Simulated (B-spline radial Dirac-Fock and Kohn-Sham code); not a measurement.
The Pr-like isoelectronic sequence (59 electrons), Z = 92 to 103

Model: Dirac-Fock energy differences between relaxed states, corrected for Breit and QED terms. Program: a radial B-spline solver. Binding energies in eV, tabulated ground configurations ([Kr] 4d10 4f13 throughout). Correlation and solid-state effects are left out.

| ion | 2s | 3p1/2 | 4p1/2 | 4d3/2 | outermost level | NIST ionisation energy |
| --- | --- | --- | --- | --- | --- | --- |
| U³³⁺ | 22821.6 | 6218.4 | 2260.2 | 1755.2 | 1359.1 (4f) | 1290 ± 60 |
| Np³⁴⁺ | 23543.8 | 6453.8 | 2364.7 | 1838.5 | 1432.2 (4f) | 1360 ± 70 |
| Pu³⁵⁺ | 24281.4 | 6695.3 | 2471.9 | 1923.7 | 1507.0 (4f) | 1420 ± 70 |
| Am³⁶⁺ | 25038.6 | 6943.1 | 2581.9 | 2010.9 | 1583.5 (4f) | 1490 ± 70 |
| Cm³⁷⁺ | 25815.8 | 7197.2 | 2694.8 | 2099.8 | 1661.8 (4f) | 1560 ± 80 |
| Bk³⁸⁺ | 26611.3 | 7458.0 | 2810.6 | 2190.7 | 1741.8 (4f) | 1630 ± 80 |
| Cf³⁹⁺ | 27426.5 | 7725.4 | 2929.4 | 2283.5 | 1823.5 (4f) | 1700 ± 90 |
| Es⁴⁰⁺ | 28262.4 | 7999.7 | 3051.3 | 2378.2 | 1907.0 (4f) | 1780 ± 90 |
| Fm⁴¹⁺ | 29119.1 | 8281.1 | 3176.2 | 2474.8 | 1992.2 (4f) | 1850 ± 90 |
| Md⁴²⁺ | 29998.1 | 8569.8 | 3304.4 | 2573.2 | 2079.0 (4f) | 1930 ± 100 |
| No⁴³⁺ | ? | ? | ? | ? | ? | ? |
| Lr⁴⁴⁺ | 31823.7 | 9169.9 | 3570.4 | 2775.9 | 2258.0 (4f) | 2100 ± 110 |

**Question.** Fill in the row of No⁴³⁺.

**Answer.** 2s 30899.8, 3p1/2 8866.0, 4p1/2 3435.7, 4d3/2 2673.6, outermost 2167.6 (4f), NIST 2010 ± 100 eV.

NIST's values are for the lowest levels; a dash marks a value that is missing or belongs to another shell. Their kind here: theoretical. Where a p, d or f shell is open in either ion the computed value averages over both j values and all terms, while the table refers to the lowest levels; that difference holds spin-orbit splitting (largest in heavy or highly charged ions), term energies where several electrons share open shells, and correlation, and it can reach 10 % or more.
